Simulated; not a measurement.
Task: Fr III, configuration [Hg] 6p5. Method: Dirac Kohn-Sham, PBE, spin-unpolarised, spherical densities, finite nucleus; open shells are shared between the two j in proportion to 2j + 1; Fermi nuclear charge, rms radius 5.6951 fm; computed with a radial shooting solver on a logarithmic mesh with Libxc functionals.

Spin-orbit splittings of the eigenvalues, e(l+1/2) - e(l-1/2), with zeta = 2 splitting/(2l+1) and mean radii in bohr:

shell  occ.  splitting (eV)  zeta (eV)  <r> j=l-1/2  <r> j=l+1/2
2p        6            2909       1939      0.05011      0.05967
3p        6               ?          ?       0.1506       0.1679
3d       10           137.6      55.02       0.1453       0.1505
4p        6           167.0      111.3       0.3495       0.3849
4d       10           31.07      12.43       0.3850       0.3960
4f       14           7.620      2.177       0.3944       0.4001
5p        6           35.77      23.85       0.7892       0.8716
5d       10           4.980      1.992        1.015        1.047
6p        5           5.049      3.366        1.982        2.220

Estimate the 3p splitting.

Result: 660.0 eV (zeta = 440.0 eV).

The run behind this took 0.19 s on one thread (processor not recorded).
